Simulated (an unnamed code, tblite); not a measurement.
Removing an electron: WCp(NO)2(OMe) (C₆H₈N₂O₃W). Total charge 0; singlet. Geometry: PBE-D4/def2-SVP. The unnamed code, gas phase; energy differences of separate SCF runs; the oxidised species was run as a doublet alone.

```xyz
20

W    -0.400   -0.600   -0.046
C     1.653    0.617    0.337
C     1.710   -0.663    1.003
C     0.721   -0.668    2.033
C     0.046    0.607    2.010
C     0.631    1.386    0.969
H     2.294    0.945   -0.491
H     2.403   -1.480    0.768
H     0.523   -1.490    2.734
H    -0.769    0.920    2.674
H     0.304    2.388    0.665
N    -1.670   -1.823    0.515
O    -2.321   -2.655    1.060
N     0.177   -1.733   -1.377
O     0.742   -2.489   -2.102
O    -1.532    0.732   -0.973
C    -1.194    1.360   -2.180
H    -0.231    1.929   -2.122
H    -1.991    2.088   -2.456
H    -1.097    0.628   -3.019
```

In the def2 sets W takes a core potential; there is no spin–orbit coupling. The xTB rows come from tblite. Single mean-field runs in def2-TZVP are fitted with def2-universal-jkfit.

```tsv
level	−HOMO (eV)	vertical IE (eV)	−LUMO (eV)	HOMO–LUMO gap (eV)	remarks
GFN1-xTB	10.87	13.46	9.65	1.23	–
GFN2-xTB	9.78	12.30	8.96	0.82	–
PBE-D4/def2-TZVP	4.79	7.33	3.57	1.21	–
revPBE-D4/def2-TZVP	4.71	7.31	3.47	1.23	restricted SCF unstable in HF (singlet)
r2SCAN-D4/def2-TZVP	5.00	7.39	3.53	1.46	restricted SCF unstable in HF (singlet)
PBE0-D4/def2-TZVP	6.00	7.51	2.72	3.28	restricted SCF unstable in HF (singlet)
ωB97M-V/def2-TZVP	8.15	7.50	0.62	7.53	restricted SCF unstable in HF (singlet), spin-contaminated (⟨S²⟩ 0.84) (+1 doublet)
```

Run but left out: B2PLYP/def2-TZVP (singlet: restricted singlet, unstable in another Hartree–Fock run and untested here).  Raw xTB energy differences between charge states are shifted by several eV; the methods need an empirical correction for them.

Run times (inputs of 20 atoms; wall time, on AMD EPYC 7R13 plus GPU): wB97M-V/def2-TZVP single point in the unnamed code (2 runs), 4.2 to 6.5 s each on one NVIDIA H100 GPU, with 2 threads. The hosts and some GPUs were shared, and the unnamed code was a development build.
